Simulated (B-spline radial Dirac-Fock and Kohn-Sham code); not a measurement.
# What relativity does to the binding energies of Am⁶⁰⁺

System: the Am⁶⁰⁺ ion, configuration [Ar] 3d10 4s2 4p5.

Both columns are ΔSCF binding energies of the configuration average from an atomic code on a B-spline grid: non-relativistic Hartree-Fock with a point nucleus, and Dirac-Fock with a finite nucleus and the Coulomb interaction alone, averaged over the two j levels with weights 2j+1.

```
shell  Hartree-Fock (eV)  Dirac-Fock (eV)  shift (eV)  shift (%)
   1s           111551.0         129410.0   +17858.96     +16.01
   2s            22503.1          27512.4    +5009.25     +22.26
   3s             8204.1           9581.6    +1377.51     +16.79
   3d             7391.0           7406.2      +15.23      +0.21
   4s             4086.8           4584.8     +497.94     +12.18
   4p             3947.3           4163.3     +215.98      +5.47
```

Relativity binds 1s, 2s, 3s, 3d, 4s, 4p more strongly, among those listed most of all 2s in relative terms.

Values without a named source are computed, but for edge energies of neutral atoms, which are taken from tables.
